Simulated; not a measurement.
Species: Md61+. Configuration: [Kr] 4d4 (the NIST ground configuration).

All-electron calculation, Dirac Kohn-Sham, PBE, spin-unpolarised, spherical densities, finite nucleus; open shells fill j = l - 1/2 first; Fermi nuclear charge, rms radius 5.89 fm (estimated from 0.836 A^(1/3) + 0.57 fm). Program: a radial shooting solver on a logarithmic mesh with Libxc functionals.

Energy parts (eV):
total: -892405.55
kinetic: 1180304.24
electron-nucleus: -2221834.29
Hartree: 160659.30
exchange-correlation: -11534.79

Orbitals (lengths in bohr, moments of r in powers of bohr; r(90%) holds 90 % of the orbital's charge):
| orbital | occ. | eigenvalue (eV) | <1/r> | r(90%) | small-component weight |
|---|---|---|---|---|---|
| 1s1/2 | 2 | -149318.9 | 146.4 | 0.0221 | 1.59e-01 |
| 2s1/2 | 2 | -31786.17 | 37.92 | 0.0776 | 3.83e-02 |
| 2p1/2 | 2 | -30917.63 | 38.00 | 0.0665 | 3.85e-02 |
| 2p3/2 | 4 | -24753.40 | 25.43 | 0.0818 | 3.12e-02 |
| 3s1/2 | 2 | -10768.25 | 13.79 | 0.186 | 1.36e-02 |
| 3p1/2 | 2 | -10372.87 | 13.72 | 0.178 | 1.36e-02 |
| 3p3/2 | 4 | -8878.321 | 10.39 | 0.205 | 1.15e-02 |
| 3d3/2 | 4 | -8274.707 | 10.26 | 0.182 | 1.13e-02 |
| 3d5/2 | 6 | -7987.031 | 9.659 | 0.189 | 1.08e-02 |
| 4s1/2 | 2 | -5020.304 | 6.452 | 0.362 | 6.01e-03 |
| 4p1/2 | 2 | -4840.399 | 6.375 | 0.359 | 5.94e-03 |
| 4p3/2 | 4 | -4341.345 | 5.217 | 0.398 | 5.24e-03 |
| 4d3/2 | 4 | -4071.468 | 5.093 | 0.387 | 5.05e-03 |
| 4d5/2 | 0 | -3974.316 | 4.880 | 0.397 | 4.89e-03 |
| 5s1/2 | 0 | -2885.174 | 3.652 | 0.606 | 3.26e-03 |
| 5p1/2 | 0 | -2797.280 | 3.607 | 0.608 | 3.21e-03 |
| 5p3/2 | 0 | -2577.730 | 3.097 | 0.658 | 2.93e-03 |

The highest occupied level is 4d3/2 at -4071.5 eV. The density falls to 0.001 e/bohr^3 at r = 0.75 bohr.

The run behind this needed 0.09 s of wall time on one thread (processor not recorded).
